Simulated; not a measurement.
Problem. Excited configurations of Pa2+: one electron is placed in a higher orbital outside [Rn] 5f2. The ground configuration is [Rn] 5f2 6d1. All-electron calculation, scalar-relativistic Kohn-Sham, PBE, spin-unpolarised, spherical densities, point nucleus. Program: a radial shooting solver on a logarithmic mesh with Libxc functionals. Excitation = E - E(ground); binding = E(ion) - E, where the ion is the core of charge +3; n* = 3/sqrt(2 binding) in atomic units, and the quantum defect is n - n*.

outer orbital  excitation (eV)  binding (eV)     n*  quantum defect  eigenvalue (eV)  <r> (bohr)
6f                      10.237         7.650  4.001           1.999           -6.104       6.105
7s                      -0.504        18.391  2.580           4.420          -15.393       3.541
7p                       4.320        13.567  3.004           3.996          -11.302       4.443
7d                       9.044         8.842  3.721           3.279           -7.391       6.260

Estimate the row for 7f.

Solution. excitation (eV) 12.789; binding (eV) 5.098; n* 4.901; quantum defect 2.099; eigenvalue (eV) -4.234; <r> (bohr) 10.38. The Delta-SCF ionisation energy is 17.887 eV (NIST Atomic Spectra Database: 18.6 eV, semi-empirical). Self-interaction in the functional shifts the binding energies and quantum defects, so they are the method's values and not measured ones. Spin polarisation and multiplet splitting are left out, so open shells lie too high by an amount that depends on their filling. Spin-orbit splitting is averaged out at the scalar-relativistic level. A negative excitation energy means that this level of theory puts the configuration below the NIST ground configuration.

Beside tabulated values, note that spin-unpolarised runs miss the spin-polarisation part of the exchange energy of open shells, and scalar-relativistic runs lack spin-orbit coupling.

Run times: 7 timed runs behind this took 0.25 to 0.29 s of wall time each (median 0.26 s), on one thread (processor not recorded).
